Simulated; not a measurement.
PBE against PBE0 for ZnCl2. Each level is taken at its own relaxed geometries (where no basis is named, def2-TZVP; DFT functionals carry a dispersion term only where D3 is named).

The structure compared is the lowest at PBE0 among those that both levels reach and that pass the checks made (modes over 15 cm⁻¹, clear bonding, no singlet with degenerate open orbitals and, where defined, T1 under 0.022 for singlets or 0.03 for open shells and <S²> within 0.1 of the pure value). Its geometry at PBE:

```xyz
3

Zn     0.0000     0.0000     0.0000
Cl     1.4873     0.3814    -1.4196
Cl    -1.4873    -0.3815     1.4196
```
Charge 0, spin multiplicity 1.

```json
[
 {"quantity": "triplet above singlet (kcal/mol)", "PBE": "77.0", "r2SCAN": "79.0", "B3LYP (VWN5)": "79.0", "PBE0": "___"},
 {"quantity": "mean Cl–Zn bond of the singlet (Å)", "PBE": "2.091", "r2SCAN": "2.075", "B3LYP (VWN5)": "2.100", "PBE0": "___"},
 {"quantity": "highest mode of the singlet (cm⁻¹)", "PBE": "495", "r2SCAN": "511", "B3LYP (VWN5)": "495", "PBE0": "___"},
 {"quantity": "harmonic zero-point energy of the singlet (kcal/mol)", "PBE": "1.50", "r2SCAN": "1.54", "B3LYP (VWN5)": "1.50", "PBE0": "___"}
]
```

Question: Estimate the withheld PBE0 values from the levels shown.

Answer: 
- triplet above singlet (kcal/mol), PBE0: 81.7
- mean Cl–Zn bond of the singlet (Å), PBE0: 2.084
- highest mode of the singlet (cm⁻¹), PBE0: 508
- harmonic zero-point energy of the singlet (kcal/mol), PBE0: 1.54

PBE − PBE0: triplet above singlet (kcal/mol) -4.6; mean Cl–Zn bond of the singlet (Å) +0.007; highest mode of the singlet (cm⁻¹) -13; harmonic zero-point energy of the singlet (kcal/mol) -0.04.

Energy differences are electronic, without zero-point terms. Open shells are unrestricted. Singlets are unrestricted at PBE, r2SCAN, B3LYP (VWN5), PBE0. Only some starts were tried; other isomers or loose complexes may lie lower. Multiplicity 5 is left out (unconverged or unlike at the two levels, or too high above the lowest end found). Modes are matched by rank, not by symmetry. The multiplicity alone is fixed; the levels may sit in different spatial states. 

PBE0 is itself an approximate functional, so these are differences between two approximations. Differences are taken before rounding.
Like structures have the same bonds, angles within 12° and torsions within 30°; open shells and d-metal species must also agree within 0.045 Å and 12 % in the top mode, and such a diatomic may not be both longer by over 0.015 Å and stiffer by over 3 % at one level, to screen out the grossest mismatches of electronic state.
Bonds are judged by distance (1.2 times the sum of covalent radii, 1.32 for bridging hydrogen, 1.5 where pieces are held stiffly; atoms across a flat four-ring of two O, N, S or halogen bridges, and doubly bridged s-block atoms, are not joined).
